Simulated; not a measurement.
The same ligand exchange along the group Mg, Zn, Cd.

Isolated molecules relaxed with PBE0-D4/def2-TZVP; ΔE leaves out vibrations. CBS: MP2 limit from def2 TZ/QZ plus the TZ coupled-cluster correction, frozen cores. Functionals use def2-TZVPP. def2 core potentials past Kr. For Cd, Mg outer-core shells are correlated without core-valence functions, which leaves a few kJ/mol of doubt a bond. Scalar relativity is left out up to krypton. One conformer a species, not always the lowest.

| reaction | RPA@PBE/def2-TZVPP (kJ/mol) | CCSD(T)/def2-SVP (kJ/mol) | PBE0-D4 (kJ/mol) |
| --- | --- | --- | --- |
| `[NH2][Mg][O][SiH3]` + `CSCS` → `CSCS[SiH3]` + `[NH2][Mg][OH]` | 74 | 70 | 53 |
| `[NH2][Zn][O][SiH3]` + `CSCS` → `CSCS[SiH3]` + `[NH2][Zn][OH]` | 58 | 71 | 39 |
| `[NH2][Cd][O][SiH3]` + `CSCS` → `CSCS[SiH3]` + `[NH2][Cd][OH]` | 60 | 61 | 40 |

Q: Give the CCSD(T)/CBS values in the same order. (An estimate is asked.)

A: Computed: 66, 50, 49 kJ/mol.

Largest T1 diagnostic: 0.017, for `[NH2][Zn][OH]`.

Wall-clock times of runs on species here: CCSD(T)/def2-TZVPP single point (6 runs), 5 s to 6.5 min each. They ran on 2 to 4 threads of various AMD EPYC, Arm Neoverse and Intel Xeon processors (where recorded), plus one NVIDIA H100 GPU for one of the runs. Some shared hosts and GPUs; development build.
